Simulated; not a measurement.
At, 85 electrons, occupied as [Hg] 6p5. All-electron calculation, Dirac Kohn-Sham, PBE, spin-unpolarised, spherical densities, point nucleus; open shells fill j = l - 1/2 first. Program: a radial shooting solver on a logarithmic mesh with Libxc functionals.

Radial electron density D(r) = 4 pi r^2 rho(r):

r (bohr)  D(r) (e/bohr)
0.002013          38.67
0.00275           55.60
0.003727          75.81
0.005051          97.55
0.0069            116.8
0.009352          126.4
0.01267           123.7
0.01718           114.2
0.02347           114.4
0.0318            135.8
0.0431            159.5
0.05888           151.0
0.0798            128.8
0.1082            143.1
0.1478            147.4
0.2002            100.5
0.2714            95.05
0.3708            100.8
0.5025            56.85
0.681             32.29
0.9303            24.68
1.261             13.10
1.709             6.490
2.334             3.634
3.164             1.584
4.288            0.4256
5.858           0.06084
7.939          0.004180

D(r) has 4 maxima, at r = 0.0101, 0.0471, 0.131, 0.331 bohr, and minima at 0.0202, 0.0837, 0.237 bohr, inside which lie 2.04, 11.02, 30.15 electrons.

The run behind this took 0.17 s (wall time) on one thread (processor not recorded).
